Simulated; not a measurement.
Polarisabilities and homonuclear dispersion coefficients (atomic units). Level of theory: scalar-relativistic Kohn-Sham, exchange-only LDA, spin-polarised, spherical densities, finite nucleus; open shells are filled with parallel spins first; Fermi nuclear charge, rms radius of each element as measured or else 0.836 A^(1/3) + 0.57 fm (a radial shooting solver on a logarithmic mesh with Libxc functionals). Response by self-consistent Sternheimer equations with the Hartree and adiabatic exchange-only LDA kernel, the relativistic mass of each level held fixed and spin-orbit coupling left out. For heavy and open-shell atoms this level of theory can miss by tens of per cent. "Uncoupled" leaves out the induced potential. Quadrupole and octupole values are given only where no p, d or f shell is open.

species	configuration	alpha1 (bohr^3)	alpha1, uncoupled	alpha2 (bohr^5)	alpha3 (bohr^7)	C6	C8	recommended alpha1
Ni	[Ar] 3d8 4s2	47.86	87.99	-	-	384.7	-	49 +/- 3
Cu+	[Ar] 3d10	8.906	12.46	90.50	403.3	30.72	704.4	-
Zn2+	[Ar] 3d10	3.143	4.061	11.30	42.32	8.552	108.7	-
Ga3+	[Ar] 3d10	1.536	1.908	3.352	9.329	3.466	30.14	-
Ge4+	[Ar] 3d10	0.8906	1.080	1.380	2.963	1.713	11.30	-
As5+	[Ar] 3d10	0.5729	0.6837	0.6829	1.171	0.9568	5.069	-
Se6+	[Ar] 3d10	0.3950	0.4660	0.3799	0.5359	0.5807	2.562	-
Br7+	[Ar] 3d10	0.2860	0.3345	0.2293	0.2719	0.3741	1.409	-
Kr8+	[Ar] 3d10	0.2148	0.2494	0.1469	0.1491	0.2521	0.8245	-

Recommended values: Schwerdtfeger and Nagle, table of static dipole polarisabilities (2023 update), measured or computed.

Run times: 9 timed runs behind this needed 0.47 to 0.63 s of wall time each (median 0.49 s), on one thread (processor not recorded).
